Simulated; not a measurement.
Trial structure: SiH2(Me)2, multiplicity 3.

```xyz
11

Si     0.0462    -0.5489    -0.4944
C      1.4583     0.5412    -0.0508
C     -1.5195    -0.0834     0.4651
H      0.4200    -1.9691    -0.1488
H     -0.1993    -0.5279    -1.9740
H      1.2364     1.6309    -0.2691
H      2.3799     0.3570    -0.5731
H      1.6990     0.5087     1.0394
H     -2.3329    -0.7423     0.2401
H     -1.8306     0.9638     0.1901
H     -1.3576    -0.1302     1.5755
```
Charge 0, spin multiplicity 3.

Question: What does the optimisation end at, by B3LYP (VWN5)/def2-TZVP, unrestricted?

Answer: After 68 energy evaluations the energy has fallen by 99.6 kcal/mol and it ends as a complex of CH5Si + CH3 (closest contact C3···H6 3.2 Å), SMILES C[SiH2].[CH3]. Against the intended bonding: No longer counted as bonds: Si1–C3 (1.89 → 5.03 Å). The end point (C1): very flat minimum (lowest mode 13 cm⁻¹; its symmetry is not resolved).

Final geometry:
```xyz
11

Si     1.5670    -1.0928    -1.3993
C      1.6213     0.3151    -0.1496
C     -2.4611     0.5268     1.1344
H      1.1224    -2.3671    -0.7719
H      0.6753    -0.7747    -2.5476
H      0.6242     0.4955     0.2643
H      1.9674     1.2388    -0.6168
H      2.2943     0.0784     0.6763
H     -2.5587    -0.4401     0.6645
H     -2.6484     1.4246     0.5651
H     -2.2039     0.5952     2.1804
```

At this level the state lies 87.2 kcal/mol above the end found at multiplicity 1. At the end point <S²> = 2.01. Which piece holds the spin is not read from the run. Distances between the pieces and their soft modes are only loosely converged. Bonds are judged by distance (1.2 times the sum of covalent radii, 1.32 for bridging hydrogen, 1.5 where pieces are held stiffly; atoms across a flat four-ring of two O, N, S or halogen bridges, and doubly bridged s-block atoms, are not joined).

The first relaxation and Hessian took roughly 6 core-minutes.
